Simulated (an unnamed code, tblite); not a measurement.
Cost and result up the ladder for trans-[Co(NH3)2(acac)2]+ (C10H20CoN2O4⁺) (37 atoms). Total charge 1; singlet. Geometry: r2SCAN-D4/def2-SVP.

```xyz
37

Co    0.0005   -0.0007   -0.0001
N    -1.2816    1.4259    0.3336
H    -1.2528    1.7517    1.3047
H    -2.2323    1.0983    0.1408
H    -1.0818    2.2265   -0.2725
N     1.2833   -1.4266   -0.3338
H     1.2493   -1.7576   -1.3029
H     1.0894   -2.2247    0.2774
H     2.2340   -1.0952   -0.1483
O     0.5706    0.8729   -1.5691
C     0.2499    0.5296   -2.7606
C     0.9361    1.3068   -3.8448
C    -0.6754   -0.4804   -3.0829
C    -1.4551   -1.1543   -2.1247
C    -2.5285   -2.1107   -2.5532
O    -1.3386   -1.0116   -0.8572
H     0.6218    0.9928   -4.8477
H     0.7260    2.3803   -3.7126
H     2.0274    1.1889   -3.7450
H    -0.8642   -0.6874   -4.1370
H    -2.6010   -2.1966   -3.6443
H    -3.4966   -1.7783   -2.1456
H    -2.3309   -3.1026   -2.1157
O    -0.5692   -0.8746    1.5689
C    -0.2507   -0.5292    2.7605
C    -0.9348   -1.3084    3.8445
C     0.6719    0.4833    3.0828
C     1.4545    1.1543    2.1248
C     2.5256    2.1131    2.5537
O     1.3397    1.0100    0.8573
H    -0.6431   -0.9743    4.8477
H    -2.0267   -1.2206    3.7262
H    -0.6945   -2.3777    3.7306
H     0.8587    0.6922    4.1370
H     2.5913    2.2063    3.6447
H     2.3320    3.1021    2.1078
H     3.4961    1.7767    2.1550
```

The unnamed code on 2 threads of AMD EPYC 7R13 on a shared host and a share (18 GiB) of an NVIDIA H100 80GB HBM3; xTB runs through tblite. Times are rough, summed over both states, and most runs start from the orbitals of an earlier one. No level here is sound enough to serve as a yardstick. The other state is a doublet.

The xTB rows come from tblite. Single mean-field runs in def2-TZVP are fitted with def2-universal-jkfit.

Run but left out: HF/def2-TZVP (singlet: restricted singlet, unstable in another Hartree–Fock run and untested here).

Raw xTB energies of ions are shifted by several eV.

```
                          level  functions  wall time
                       GFN2-xTB         93          -
                       GFN1-xTB        113          -
 PBE-D4/def2-TZVP (with forces)        661       14 s
            r2SCAN-D4/def2-TZVP        661       16 s
              PBE0-D4/def2-TZVP        661       17 s
           r2SCANh-D4/def2-TZVP        661       18 s
ωB97M-V/def2-TZVP (with forces)        661       43 s
```

**Question.** Estimate what each level gives for the vertical IE (eV).

**Answer.** 
```
                          level  vertical IE (eV)                                     remarks
                       GFN2-xTB             15.32                                           –
                       GFN1-xTB             16.75                                           –
 PBE-D4/def2-TZVP (with forces)             10.69  restricted SCF unstable in HF (+1 singlet)
            r2SCAN-D4/def2-TZVP             10.91  restricted SCF unstable in HF (+1 singlet)
              PBE0-D4/def2-TZVP             11.42  restricted SCF unstable in HF (+1 singlet)
           r2SCANh-D4/def2-TZVP             11.19  restricted SCF unstable in HF (+1 singlet)
ωB97M-V/def2-TZVP (with forces)             11.75  restricted SCF unstable in HF (+1 singlet)
```
